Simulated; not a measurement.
A set of 12 reactions (ligand exchange), with CCSD(T)/CBS values in kJ/mol:

| reaction | ΔE |
| --- | --- |
| `[CH3][GeH2][SiH2]Cl` + `BN` → `BN[SiH2]Cl` + `[CH3][GeH3]` | -36.3 |
| `[BH2][InH][F]` + `OC[AsH2]` → `B[AsH]CO` + `[F][InH2]` | -33.6 |
| `N[CH]([AlH2])[SiH3]` + `NBO` → `OB[NH][AlH2]` + `NC[SiH3]` | -90.4 |
| `BC(C)Cl` + `BNCC` → `BN(B)CC` + `CCCl` | -87.8 |
| `CB([SiH3])BCl` + `CCO` → `CCOBCl` + `CB[SiH3]` | -149.3 |
| `CBN` + `NCF` → `CBNCF` + NH₃ | 3.7 |
| `N#C[SiH2]P` + `[SeH][SiH2][SeH]` → `P[Se][SiH2][SeH]` + `N#C[SiH3]` | 1.8 |
| `[AlH2][SiH2]Cl` + `C[SiH](S)Cl` → `C[SiH](Cl)S[SiH2]Cl` + `[AlH3]` | -68.9 |
| `BBCl` + `OB[SiH2][AlH2]` → `BOB[SiH2][AlH2]` + `BCl` | -124.5 |
| `O[SiH](O)F` + `O[SiH](O)S` → `O[SiH](O)S[SiH](O)F` + H₂O | 36.3 |
| `[OH][GeH2][SiH3]` + `C#CO` → `C#C[O][GeH2][SiH3]` + H₂O | -28.1 |
| `N[CH]([AlH2])[SiH3]` + `CC(N)=S` → `CC(=S)[NH][AlH2]` + `NC[SiH3]` | -96.9 |

Gas-phase electronic energies from the program, PBE0-D4/def2-TZVP geometries. CCSD(T)/CBS is the MP2 limit (def2-TZVPP, def2-QZVPP) plus CCSD(T) − MP2 in def2-TZVPP, frozen cores. This one scheme is used for every species. DFT in def2-TZVPP. B3LYP here is the variant with VWN-RPA as its local correlation; programs differ in this. def2 core potentials past Kr. For As, Ge, In, Se outer-core shells are correlated without core-valence functions, which leaves a few kJ/mol of doubt a bond. Scalar relativity is left out up to krypton. Each species was taken in one conformer, which may not be the lowest. Close contacts that the SMILES don't draw, and that count in the energies: Cl···B 2.13 Å in `BC(C)Cl`.

(1) Give the mean, mean absolute and largest difference (level minus CCSD(T)/CBS, kJ/mol) for: ωB97X-V, PBE, PBE0, B3LYP, HF/def2-TZVPP, MP2/def2-TZVPP, SCS-MP2/def2-TZVPP, CCSD/def2-TZVPP, CCSD(T)/def2-TZVPP, MP2/def2-QZVPP, SCS-MP2/def2-QZVPP, HF/CBS(def2), MP2/CBS(def2), CCSD/CBS(def2). (Best estimate.)

The largest T1 diagnostic in the set is 0.017, for `CC(=S)[NH][AlH2]` (customary mark 0.02).

CCSD(T)/CBS is a level of theory with its own doubt, and the functionals carry their triple-zeta basis error, so these figures describe this set and don't rank the functionals.

## Answers

(1) The calculation gave: 
| level | mean | mean absolute | largest |
| --- | --- | --- | --- |
| ωB97X-V | 2.1 | 2.5 | 5.2 |
| PBE | 9.2 | 9.8 | 20.1 |
| PBE0 | 7.0 | 7.0 | 15.2 |
| B3LYP | 3.9 | 6.0 | 15.8 |
| HF/def2-TZVPP | -2.5 | 12.6 | 34.0 |
| MP2/def2-TZVPP | -3.1 | 3.3 | -10.9 |
| SCS-MP2/def2-TZVPP | -2.7 | 4.8 | 9.0 |
| CCSD/def2-TZVPP | 0.9 | 3.8 | 11.3 |
| CCSD(T)/def2-TZVPP | 0.4 | 2.0 | 5.2 |
| MP2/def2-QZVPP | -3.6 | 3.6 | -13.0 |
| SCS-MP2/def2-QZVPP | -3.0 | 4.6 | -8.0 |
| HF/CBS(def2) | -3.0 | 13.3 | 35.1 |
| MP2/CBS(def2) | -3.6 | 3.6 | -14.5 |
| CCSD/CBS(def2) | 0.4 | 2.0 | 6.0 |

Wall-clock times of runs on species here (3 to 14 atoms): PBE0-D4/def2-TZVPP single point (45 runs), 0.2 to 19 s each on 2 to 4 threads, plus one NVIDIA H100 GPU for 2 of the runs; wB97X-V/def2-TZVPP single point (45 runs), 0.5 to 30 s each on 2 to 4 threads, plus one NVIDIA H100 GPU for 2 of the runs; CCSD(T)/def2-QZVPP single point (10 runs), 1.4 to 58 s each on 2 to 4 threads, plus one NVIDIA H100 GPU for 2 of the runs; MP2/def2-QZVPP single point (35 runs), 4.5 to 74 s each on 2 to 4 threads, plus one NVIDIA H100 GPU for 2 of the runs; CCSD(T)/def2-TZVPP single point (45 runs), 0.3 s to 7 min each on 2 to 4 threads, plus one NVIDIA H100 GPU for 3 of the runs; PBE0-D4/def2-TZVP vibrational analysis (38 runs), 0.8 s to 7.7 min each on 2 to 4 threads. They ran on various AMD EPYC, Arm Neoverse and Intel Xeon processors (where recorded). Some hosts and some GPUs were shared, and the program was a development build.
